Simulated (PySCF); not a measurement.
**Circular dichroism: `C=C1[C@H](Cl)CO[C@H]1F`, C$_{5}$H$_{6}$ClFO**

Geometry:
```
atom   x (Å)   y (Å)   z (Å)
  C1   1.146   0.256  -1.646
  C2   0.428   0.022  -0.564
  C3  -0.117   1.021   0.413
 Cl4   1.231   1.721   1.373
  C5  -1.032   0.164   1.291
  O6  -0.526  -1.160   1.193
  C7  -0.027  -1.334  -0.070
  F8  -1.033  -1.793  -0.924
  H9   1.410   1.258  -1.937
 H10   1.489  -0.546  -2.276
 H11  -0.626   1.863  -0.054
 H12  -2.059   0.203   0.905
 H13  -1.022   0.444   2.344
 H14   0.735  -2.120  -0.070
```

Level of theory: PySCF, TDDFT CAM-B3LYP/def2-SVPD circular dichroism and optical rotation, one conformer, gas phase. Geometry: GFN2-xTB.

(1) What are the CIP labels of the stereocentres?

(2) Which excitations and rotatory strengths does the calculation give?

Answers

(1) C3 S, C7 S.

(2) Rotatory strengths R in 10⁻⁴⁰ esu² cm², velocity form and length form (origin at the centre of mass); f in length form.
```tsv
state	E (eV)	λ (nm)	f	R (velocity)	R (length)	main
1	6.19	200	0.042	-37.3	-37.5	HOMO→LUMO 0.51, HOMO−1→LUMO 0.31
2	6.52	190	0.003	-6.5	-6.1	HOMO−2→LUMO 0.76, HOMO−1→LUMO 0.14
3	6.72	185	0.221	-21.7	-21.8	HOMO−1→LUMO 0.45, HOMO→LUMO 0.42
4	7.23	171	0.009	+2.4	+2.6	HOMO−3→LUMO 0.69, HOMO−4→LUMO 0.19
5	7.49	166	0.034	-32.1	-33.2	HOMO−4→LUMO 0.52, HOMO−3→LUMO 0.19
6	7.83	158	0.026	+7.5	+7.5	HOMO→LUMO+1 0.78, HOMO→LUMO+3 0.10
7	8.09	153	0.018	+7.3	+6.5	HOMO→LUMO+2 0.46, HOMO−4→LUMO 0.13
8	8.24	150	0.005	-4.3	-4.8	HOMO−2→LUMO+2 0.24, HOMO−1→LUMO+1 0.20
```

Among the states computed, the strongest CD band (largest |R|) is state 1. The largest dissymmetry factor in size, g = 4R/(D+G), with D and G the electric and magnetic dipole strengths, is -0.023 for state 2 (velocity form, f = 0.003), among bands with |R| over 0.5. The mirror image has the same energies and oscillator strengths and all R with the opposite sign.

Time and hardware: the PySCF run behind this (14 atoms in its input) needed 2.3 min of wall time on one thread of Arm Neoverse N1, with a peak memory of 0.96 GiB. The host was shared with other jobs.
